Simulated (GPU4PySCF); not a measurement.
C₁₂H₁₂Cr, neutral, multiplicity 1.

```xyz
25

Cr     0.0000     0.0000     0.0000
C     -0.7073     1.2251     1.6045
C     -1.4146     0.0000     1.6045
C     -0.7073    -1.2251     1.6045
C      0.7073    -1.2251     1.6045
C      1.4146     0.0000     1.6045
C      0.7073     1.2251     1.6045
H     -1.2491     2.1634     1.5522
H     -2.4981     0.0000     1.5522
H     -1.2491    -2.1634     1.5522
H      1.2491    -2.1634     1.5522
H      2.4981     0.0000     1.5522
H      1.2491     2.1634     1.5522
C      0.7073    -1.2251    -1.6045
C     -0.7073    -1.2251    -1.6045
C     -1.4146     0.0000    -1.6045
C     -0.7073     1.2251    -1.6045
C      0.7073     1.2251    -1.6045
C      1.4146     0.0000    -1.6045
H      1.2491    -2.1634    -1.5522
H     -1.2491    -2.1634    -1.5522
H     -2.4981     0.0000    -1.5522
H     -1.2491     2.1634    -1.5522
H      1.2491     2.1634    -1.5522
H      2.4981     0.0000    -1.5522
```

Geometry optimised at r2SCAN-D4/def2-TZVP. The spin state was assumed, not searched. The isomer is the one that the SMILES or the coordinates give; other isomers of the formula were not compared.

Computed with PBE0/pcSseg-1 run with GPU4PySCF. Non-relativistic, no solvent.

Computed absolute GIAO shielding of each atom: isotropic value and principal components (ppm):
```
atom   σ(iso)      σ11      σ22     σ33    span
----  -------  -------  -------  ------  ------
Cr1   -3402.1  -5648.0  -5648.0  1089.8  6737.8
C2      106.9     22.6    111.8   186.3   163.7
C3      106.9     22.6    111.8   186.3   163.7
C4      106.9     22.6    111.8   186.3   163.7
C5      106.9     22.6    111.8   186.3   163.7
C6      106.9     22.6    111.8   186.3   163.7
C7      106.9     22.6    111.8   186.3   163.7
H8       27.4     22.8     27.2    32.3     9.5
H9       27.4     22.8     27.2    32.3     9.5
H10      27.4     22.8     27.2    32.3     9.5
H11      27.4     22.8     27.2    32.3     9.5
H12      27.4     22.8     27.2    32.3     9.5
H13      27.4     22.8     27.2    32.3     9.5
C14     106.9     22.6    111.8   186.3   163.7
C15     106.9     22.6    111.8   186.3   163.7
C16     106.9     22.6    111.8   186.3   163.7
C17     106.9     22.6    111.8   186.3   163.7
C18     106.9     22.6    111.8   186.3   163.7
C19     106.9     22.6    111.8   186.3   163.7
H20      27.4     22.8     27.2    32.3     9.5
H21      27.4     22.8     27.2    32.3     9.5
H22      27.4     22.8     27.2    32.3     9.5
H23      27.4     22.8     27.2    32.3     9.5
H24      27.4     22.8     27.2    32.3     9.5
H25      27.4     22.8     27.2    32.3     9.5
```
